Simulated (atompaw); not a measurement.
## chlorine: PAW (atompaw) pseudisation with PBEsol, scalar-relativistic reference atom.

The input file (atompaw 4.2.0.5):

```
Cl 17
GGA-PBESOL scalarrelativistic loggrid 1500 logderivrange -4 5 226
3 3 0 0 0 0
3 1 4
0 0 0
c
c
v
c
v
2
1.65 1.30 1.60 0.85
y
-0.75
n
y
-0.4
n
y
0.2
y
0.9
n
modrrkj vanderbiltortho sinc
3 -0.5 troulliermartins
1.45
1.45
1.65
1.65
1.60
1.60
PWSCFOUT
UPFDX 0.0125d0 UPFXMIN -7.d0 UPFZMESH 17.d0
END
```

Command:

```bash
atompaw < Cl.input > Cl.log
```

The program printed (summary file):

```
[... start of the log left out ...]
   Valence                  :      -76.76767589115454

 PAW parameters:
       lmax =            2
         rc =    1.6526992040832222
        irc =         1017
   rc_shape =    1.3091970412564662
    rc_vloc =    1.6004318287361394
    rc_core =   0.85516535052431086
   Vloc: Norm-conserving Troullier-Martins with l= 3;e=  -5.0000E-01
   Projector type: modified RKKJ projectors + Vanderbilt ortho.
   Sinc^2 compensation charge shape zeroed at   1.3092E+00

 Number of basis functions     6
 No.   n  nodes  l      Energy         Cp coeff         Occ
  1    3    2    0   -0.2352593E+01 -0.3132468E+00  0.2000000E+01
  2  999    3    0   -0.7500000E+00  0.3907264E-01  0.0000000E+00
  3    3    1    1   -0.1424446E+01 -0.1002984E+01  0.4000000E+01
  4  999    2    1   -0.4000000E+00  0.5163731E-01  0.0000000E+00
  5  999    0    2    0.2000000E+00  0.4349624E+01  0.0000000E+00
  6  999    1    2    0.9000000E+00  0.7297203E-01  0.0000000E+00

 Eigenvalues of overlap operator (in the basis of projectors):
    1       -2.76436682E-02
    2       -1.97470580E-02
    3       -1.36137998E-02
    4        1.25013628E+00
    5        2.65770923E+00
    6        3.04853159E+00

The overlap operator has at least one negative eigenvalue!
It might be not positive definite...
Program is stopping.
This probably means that your projectors are too similar
or that your PAW basis is incomplete.
Advice: try to change your input parameters (f.i. : reference energies).
```

The run stopped because the overlap operator built from these waves and projectors is not positive definite.

The run took about 0.55 s on one core of a shared server CPU.
